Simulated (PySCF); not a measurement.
Ranking problems on computed properties.

All species are isolated and taken at one optimised geometry, non-relativistic unless stated; the electronic structure was computed with PySCF and density fitting.

Dipoles, sizes and rotational constants follow the conformer. The torsions of the flexible species, by atom-mapped SMILES:
- `[CH3:1][Si:2]([NH2:3])([NH2:4])[CH2:5][SiH3:6]`: C1–Si2–C5–Si6 66°, H–N3–Si2–C1 36°, H–N3–Si2–C1 180°, H–N4–Si2–C1 -83°, H–N4–Si2–C1 61°
- `[CH3:1][NH:2][Si@@H:3]([NH2:4])[CH2:5][SiH3:6]`: C1–N2–Si3–N4 145°, N2–Si3–C5–Si6 29°, H–N4–Si3–N2 156°, H–N4–Si3–N2 -59°
- `[BH3-:1][AsH2+:2][CH:3]([CH3:4])[CH3:5]`: B1–As2–C3–C4 55°

The conformers of `O=S1(=O)CCCCC1` aren't listed.

(1) Rank by lowest singlet excitation, highest first (TDDFT CAM-B3LYP/def2-SVPD at PBE0-D3(BJ)/def2-SVP geometries).
A. `C1CCC[Se]CC1`
B. `CN[Si@@H](N)C[SiH3]`
C. `ClC1=CC=CC2=CC=CC=C12`
D. `C[Si](N)(N)C[SiH3]`
E. `[F][Cu]<-[PH3]`
F. `C(=O)=N[SiH2]N=C=O`
G. `O=S1(=O)CCCCC1`

(2) Rank by HOMO–LUMO gap, lowest first (CAM-B3LYP/def2-SVPD at PBE0-D3(BJ)/def2-SVP geometries).
A. `C1CCC[Se]CC1`
B. `O=C=N[SiH2]N=C=O`
C. `[BH3-][AsH2+]C(C)C`
D. `c1cc2cccc(Cl)c2cc1`
E. `O=S1(=O)CCCCC1`
F. `CN[Si@@H](N)C[SiH3]`
G. `[F][Cu]<-[PH3]`

(3) By how much do the two ends of that ranking differ?

(4) Rank by electronic spatial extent ⟨r²⟩ about the centre of nuclear charge, lowest first (CAM-B3LYP/def2-SVPD at PBE0-D3(BJ)/def2-SVP geometries).
A. `C(=O)=N[SiH2]N=C=O`
B. `CN[Si@@H](N)C[SiH3]`
C. `[F][Cu]<-[PH3]`
D. `Clc1cccc2ccccc12`
E. `C[Si](N)(N)C[SiH3]`
F. `[BH3-][AsH2+]C(C)C`

(5) Give the two extremes of that set in Å².

(6) Rank by HOMO energy, lowest first (CAM-B3LYP/def2-SVPD at PBE0-D3(BJ)/def2-SVP geometries).
A. `[BH3-][AsH2+]C(C)C`
B. `[F][Cu]<-[PH3]`
C. `C1CCC[Se]CC1`
D. `C[Si](N)(N)C[SiH3]`
E. `[H][Si]([H])(N=C=O)N=C=O`
F. `Clc1cccc2ccccc12`
G. `CN[Si@@H](N)C[SiH3]`

(7) Rank by vertical ionisation energy, highest first (ΔSCF CAM-B3LYP/def2-SVPD at PBE0-D3(BJ)/def2-SVP geometries).
A. `C([Si](C)(N)N)[SiH3]`
B. `C1CCC[Se]CC1`
C. `CN[Si@@H](N)C[SiH3]`
D. `[BH3-][AsH2+]C(C)C`

(8) Rank by dipole moment, lowest first (CAM-B3LYP/def2-SVPD at PBE0-D3(BJ)/def2-SVP geometries).
A. `Clc1cccc2ccccc12`
B. `[F][Cu]<-[PH3]`
C. `C[Si](N)(N)C[SiH3]`
D. `[BH3-][AsH2+]C(C)C`
E. `CN[Si@@H](N)C[SiH3]`

Answers

(1) G (7.63 eV), F (7.13 eV), D (6.45 eV), B (6.20 eV), E (5.21 eV), A (4.76 eV), C (4.50 eV).

(2) D (7.04 eV), A (8.22 eV), G (8.92 eV), F (9.12 eV), C (10.19 eV), E (10.31 eV), B (10.73 eV).

(3) By 3.69 eV, between `[H][Si]([H])(N=C=O)N=C=O` and `Clc1cccc2ccccc12`.

(4) C (483 bohr²), F (831 bohr²), E (1136 bohr²), B (1163 bohr²), A (1273 bohr²), D (1862 bohr²).

(5) `[F][Cu]<-[PH3]`: 135 Å²; `Clc1cccc2ccccc12`: 521 Å².

(6) E (-10.17 eV), A (-9.44 eV), B (-8.82 eV), D (-8.45 eV), G (-7.97 eV), F (-7.57 eV), C (-7.18 eV).

(7) D (10.18 eV), A (9.13 eV), C (8.65 eV), B (8.01 eV).

(8) C (0.92 D), E (1.42 D), A (1.72 D), D (4.81 D), B (7.67 D).

Time and hardware: 8 timed runs behind this (TDDFT CAM-B3LYP/def2-SVPD; inputs of 6 to 19 atoms) took 9.9 s to 5.9 min of wall time each (median 3 min), on 1 to 2 threads of various Intel Xeon processors (where recorded). Some hosts were shared with other jobs.
